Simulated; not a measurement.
Reactions of C$_{7}$H$_{7}$F (`Cc1ccc(F)cc1`).

Computed with an electronic-structure code on PBE0-D4/def2-TZVP structures; ΔE is electronic, products minus reactants. CCSD(T)/CBS adds triple-zeta CCSD(T) − MP2 to the extrapolated MP2 energy (def2 sets, frozen cores). This one scheme is used for every species. One conformer a species, not always the lowest.

(1) Order these by ΔE at CCSD(T)/CBS, lowest first. (Best estimate.)
A. `Cc1ccc(F)cc1` + `OCCO` → `COCCO` + `Fc1ccccc1`
B. `Cc1ccc(F)cc1` + H₂O → `Cc1ccc(O)cc1` + H–F
C. `Cc1ccc(F)cc1` + NH₃ → `Cc1ccc(N)cc1` + H–F

Largest T1 diagnostic: 0.011, for `Fc1ccccc1`.

## Answers

(1) C (-0.28 eV), B (-0.11 eV), A (+0.48 eV).

Wall-clock times of runs on species here: PBE0-D4/def2-TZVP vibrational analysis (6 runs), 0.8 s to 4.7 min each. They ran on 2 to 4 threads of AMD EPYC 7R13 or Intel Xeon (where recorded), plus one NVIDIA H100 GPU for 2 of the runs. Some shared hosts and GPUs; development build.
